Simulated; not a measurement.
AlEt2(SiH3) (C₄H₁₃AlSi): single points at one geometry.

```yaml
crystal:
  periodic: [false, false, false]
  atoms:
    - {symbol: Al, position_ang: [0.059639, 0.159399, 0.011133]}
    - {symbol: C, position_ang: [1.917597, 0.180347, 0.700314]}
    - {symbol: C, position_ang: [2.443140, -1.129338, 1.309149]}
    - {symbol: H, position_ang: [2.001286, 1.018893, 1.431169]}
    - {symbol: H, position_ang: [2.566507, 0.503408, -0.149187]}
    - {symbol: H, position_ang: [3.498983, -1.051441, 1.647585]}
    - {symbol: H, position_ang: [1.844790, -1.444731, 2.189965]}
    - {symbol: H, position_ang: [2.398067, -1.969107, 0.583484]}
    - {symbol: C, position_ang: [-0.806126, 1.827767, -0.615884]}
    - {symbol: C, position_ang: [-2.131705, 1.692646, -1.381303]}
    - {symbol: H, position_ang: [-0.056282, 2.395134, -1.216243]}
    - {symbol: H, position_ang: [-0.948115, 2.458771, 0.295735]}
    - {symbol: H, position_ang: [-2.565523, 2.677204, -1.660165]}
    - {symbol: H, position_ang: [-2.008332, 1.116572, -2.323365]}
    - {symbol: H, position_ang: [-2.900543, 1.155730, -0.785680]}
    - {symbol: Si, position_ang: [-1.137223, -2.007861, -0.013553]}
    - {symbol: H, position_ang: [-0.395938, -3.033577, -0.843275]}
    - {symbol: H, position_ang: [-2.545569, -1.950675, -0.555837]}
    - {symbol: H, position_ang: [-1.234634, -2.599126, 1.375956]}
basis:
  gaussian: {orbitals: def2-SVP, initial_orbitals: start.molden}
correlation: {method: ccsd_t}
scf: {omitted_lower_state_checks: [starts]}
output: {orbitals: {seedname: orbitals}}
```

The file start.molden holds the orbitals of an earlier run on this structure, at another level or in another basis.

```sh
$ dft run in.yaml --threads 2 --pin off --events-out ev --progress --plain --max-ram 32768MiB --backend cuda --devices 0, --max-vram 18GiB
```

It prints (some lines left out):

```
Functional definition: HF
1595 factors; integrals over basis functions are off by at most 1.1e-3 eV
mean field evaluation 1: about -18764.2020 eV, gradient 2.0e1 eV
mean field evaluation 2: about -18764.9701 eV, gradient 6.7e-1 eV
mean field evaluation 4: about -18764.9768 eV, gradient 6.3e-2 eV
mean field evaluation 8: about -18764.9768 eV, gradient 7.9e-7 eV
mean field -18764.97678639 eV, -689.6001775418 hartree, gradient 7.9e-7 eV, S^2 0.000000; 0 other end points of the search recorded, 0 dependent functions left out
14 core orbitals not correlated: weight in the atoms' cores, before any rotation towards them, 1.000 or more for the frozen orbitals, at most 0.000 for the correlated occupied ones
reference -18764.97678639 eV, -689.6001775418 hartree; 18, 18 occupied and 125, 125 virtual orbitals, 1595 factors
second order -20.36250808 eV of doubles, -0.00000000 eV of singles
cycle   1  -22.13908839 eV  change    -1.8e0 eV  update   1.0e-1
cycle   2  -22.83433135 eV  change   -7.0e-1 eV  update   3.2e-2
cycle   3  -22.90577162 eV  change   -7.1e-2 eV  update   1.0e-2
cycle   4  -22.90456611 eV  change    1.2e-3 eV  update   3.2e-3
cycle   5  -22.90409424 eV  change    4.7e-4 eV  update   1.0e-3
cycle   6  -22.90373646 eV  change    3.6e-4 eV  update   3.2e-4
cycle   7  -22.90364131 eV  change    9.5e-5 eV  update   9.5e-5
cycle   8  -22.90363834 eV  change    3.0e-6 eV  update   3.5e-5
perturbative correction -0.66948159 eV, -0.0246029945 hartree
Total energy: -18788.54990632 eV, -690.4664737206 hartree
Checks for a lower state left out: starts
```

Hardware: 2 threads of AMD EPYC 7R13 on a shared host and a share (18 GiB) of an NVIDIA H100 80GB HBM3. Wall time 11 s, peak host memory 0.78 GiB.

The first input with `hamiltonian: {xc: pbe, dispersion: d4}` and without the key `correlation` (abridged; 11 s):

```
Functional definition: PBE
mean field -18812.54070081 eV, -691.3481191567 hartree, gradient 1.4e-5 eV, S^2 0.000000
Total energy: -18812.93142931 eV, -691.3624781642 hartree
Checks for a lower state left out: starts
```

As the first input, with `gaussian: {orbitals: def2-TZVP, initial_orbitals: start.molden}`, `correlation: {method: mp2}` (abridged; 13 s):

```
Functional definition: HF
mean field -18774.52950243 eV, -689.9512333811 hartree, gradient 4.6e-6 eV, S^2 0.000000
14 core orbitals not correlated: weight in the atoms' cores, before any rotation towards them, 1.000 or more for the frozen orbitals, at most 0.000 for the correlated occupied ones
second order -23.96595324 eV of doubles, -0.00000000 eV of singles
Total energy: -18798.49545567 eV, -690.8319659180 hartree
Checks for a lower state left out: starts
```

As the first input, with `gaussian: {orbitals: STO-3G}`, `hamiltonian: {xc: hf}` and without the key `correlation` (abridged; 13 s):

```
Functional definition: HF
mean field -18553.95434040 eV, -681.8452456878 hartree, gradient 3.6e-5 eV, S^2 0.000000
Total energy: -18553.95434040 eV, -681.8452456878 hartree
Checks for a lower state left out: starts
```

The first input with `gaussian: {orbitals: def2-TZVPD, initial_orbitals: start.molden}`, `hamiltonian: {xc: pbe0, dispersion: d4}` and without the key `correlation` (abridged; 15 s):

```
Functional definition: PBE0
mean field -18824.73847346 eV, -691.7963790337 hartree, gradient 1.7e-5 eV, S^2 0.000000
Total energy: -18825.07608653 eV, -691.8087860849 hartree
Checks for a lower state left out: starts
```

First input, but with `gaussian: {orbitals: def2-TZVP, initial_orbitals: start.molden}`, `hamiltonian: {xc: pbe, dispersion: d4}`, `output: {forces: true, orbitals: {seedname: orbitals}}` and without the key `correlation` (abridged; 16 s):

```
Functional definition: PBE
mean field -18822.34765528 eV, -691.7085180862 hartree, gradient 1.6e-5 eV, S^2 0.000000
Total energy: -18822.73840013 eV, -691.7228776943 hartree
Atom 0 force     0.014212     0.026879     0.010719 eV/Å
Atom 1 force     0.139926     0.281634    -0.047093 eV/Å
Atom 2 force     0.093744    -0.259455     0.116776 eV/Å
Atom 3 force    -0.019477    -0.231060    -0.167244 eV/Å
Atom 4 force    -0.150143    -0.103238     0.215664 eV/Å
Atom 5 force    -0.274152    -0.002242    -0.093145 eV/Å
Atom 6 force     0.151012     0.098699    -0.241059 eV/Å
Atom 7 force     0.005561     0.238019     0.185816 eV/Å
Atom 8 force     0.172300     0.265087     0.089497 eV/Å
Atom 9 force    -0.263682    -0.050226    -0.151588 eV/Å
Atom 10 force    -0.215736    -0.154707     0.138372 eV/Å
Atom 11 force     0.014764    -0.164736    -0.243338 eV/Å
Atom 12 force     0.125801    -0.249383     0.079557 eV/Å
Atom 13 force    -0.019836     0.159599     0.272529 eV/Å
Atom 14 force     0.232255     0.150076    -0.158464 eV/Å
Atom 15 force    -0.073513    -0.145994    -0.000746 eV/Å
Atom 16 force    -0.079546     0.095568     0.079951 eV/Å
Atom 17 force     0.138537    -0.011324     0.051740 eV/Å
Atom 18 force     0.007972     0.056805    -0.137942 eV/Å
Dipole moment:     0.148434     0.290750    -0.000099 e Å
Checks for a lower state left out: starts
```

First input, but with `gaussian: {orbitals: def2-TZVP, initial_orbitals: start.molden}`, `hamiltonian: {xc: {name: r2SCAN0}, dispersion: d4}` and without the key `correlation` (abridged; 13 s):

```
Functional definition: r2SCAN0
mean field -18831.77106669 eV, -692.0548220680 hartree, gradient 2.6e-5 eV, S^2 0.000000
Total energy: -18831.89641915 eV, -692.0594286859 hartree
Checks for a lower state left out: starts
```

Geometry: PBE-D4/def2-SVP.

Correlated methods freeze 14 core orbitals.
